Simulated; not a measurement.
Program: an electronic-structure code. Geometries: PBE0-D4/def2-TZVP. ΔE: electronic, gas phase. CBS: MP2 limit from def2 TZ/QZ plus the TZ coupled-cluster correction, frozen cores. DFT in def2-TZVPP. B3LYP here is the variant with VWN-RPA as its local correlation; programs differ in this. Each species was taken in one conformer, which may not be the lowest.

Consider the formal exchange of groups at a B–C bond: `BC(F)BC` + `CCC(C)F` → `BC(F)CC` + `CBC(C)F`.

`BC(F)BC`:

Z-matrix (Å, degrees):
```
C
F 1 1.392
B 1 1.565 2 113.9
B 1 1.542 2 114.7 3 130.9
H 1 1.112 2 108.2 3 -113.6
C 3 1.554 1 122.6 2 -169.9
H 3 1.198 1 117.0 2 10.5
H 4 1.193 1 120.6 2 -7.5
H 4 1.195 1 118.7 2 173.0
H 6 1.091 3 115.8 1 6.5
H 6 1.095 3 110.4 1 131.3
H 6 1.099 3 108.1 1 -114.7
```

`CCC(C)F`:

```xyz
14

C    -1.021    1.556    0.554
C     0.191    0.723    0.179
C    -0.150   -0.713   -0.150
C     1.046   -1.556   -0.509
F    -1.031   -0.723   -1.234
H    -0.737    2.587    0.774
H    -1.749    1.572   -0.258
H    -1.518    1.152    1.440
H     0.916    0.715    1.000
H     0.702    1.159   -0.687
H    -0.699   -1.165    0.686
H     1.728   -1.628    0.342
H     1.586   -1.115   -1.350
H     0.735   -2.565   -0.786
```

`BC(F)CC`:

Z-matrix (Å, degrees):
```
C
F 1 1.398
C 1 1.528 2 108.2
B 1 1.554 2 112.4 3 -129.5
H 1 1.107 2 106.3 3 115.0
C 3 1.519 1 113.6 2 165.2
H 3 1.094 1 106.7 2 43.8
H 3 1.094 1 109.5 2 -70.9
H 4 1.193 1 121.0 2 -1.7
H 4 1.195 1 118.9 2 179.9
H 6 1.091 3 110.5 1 -176.7
H 6 1.093 3 111.2 1 -57.3
H 6 1.091 3 112.1 1 63.2
```

`CBC(C)F`:

Z-matrix (Å, degrees):
```
C
B 1 1.548
H 1 1.091 2 114.1
H 1 1.092 2 114.2 3 -128.9
H 1 1.103 2 104.9 3 116.0
C 2 1.566 1 123.3 3 -22.5
H 2 1.202 1 121.1 3 160.0
F 6 1.402 2 112.8 1 3.7
C 6 1.519 2 113.7 1 -120.1
H 6 1.103 2 107.3 1 120.1
H 9 1.092 6 110.3 2 -59.3
H 9 1.092 6 110.3 2 -179.3
H 9 1.093 6 111.0 2 60.8
```

```csv
level,ΔE (kcal/mol),difference from CCSD(T)/CBS
B3LYP-D4,7.9,-0.2
ωB97M-V,8.4,0.3
B2PLYP,8.0,-0.1
PBE,8.8,0.7
r2SCAN,9.1,1.0
PBE0,8.5,0.4
B3LYP,7.9,-0.2
HF/def2-TZVPP,6.9,-1.2
MP2/def2-TZVPP,8.5,0.4
SCS-MP2/def2-TZVPP,7.8,-0.3
CCSD/def2-TZVPP,7.9,-0.2
CCSD(T)/def2-TZVPP,8.2,0.1
HF/def2-QZVPP,6.9,-1.2
MP2/def2-QZVPP,8.4,0.3
MP2/CBS(def2),8.4,0.3
CCSD/CBS(def2),7.8,-0.3
CCSD(T)/CBS,8.1,0
```

Largest T1 diagnostic among the species: 0.012.

In def2-TZVPP, CCSD(T) changes the Hartree–Fock value by +1.3 kcal/mol (the triples alone add +0.3 kcal/mol) and MP2 changes it by +1.6 kcal/mol.

CCSD(T)/CBS has its own doubt, a few kJ/mol and more with outer-core shells, so smaller differences from it don't rank the levels.

Wall-clock times of runs on species here (12 to 14 atoms): PBE0-D4/def2-TZVPP single point (4 runs), 2.2 to 3.3 s each; B3LYP-D4/def2-TZVPP single point (4 runs), 3.5 to 5.5 s each; wB97M-V/def2-TZVPP single point (4 runs), 9 to 14 s each; PBE0-D4/def2-TZVP relaxation (4 runs), 16 to 44 s each; CCSD(T)/def2-TZVPP single point (4 runs), 2.9 to 5.3 min each; PBE0-D4/def2-TZVP vibrational analysis, 3.2 min. They ran on 4 threads of Arm Neoverse V1 or Arm Neoverse V2 (where recorded). Some hosts were shared with other jobs. The program was a development build.
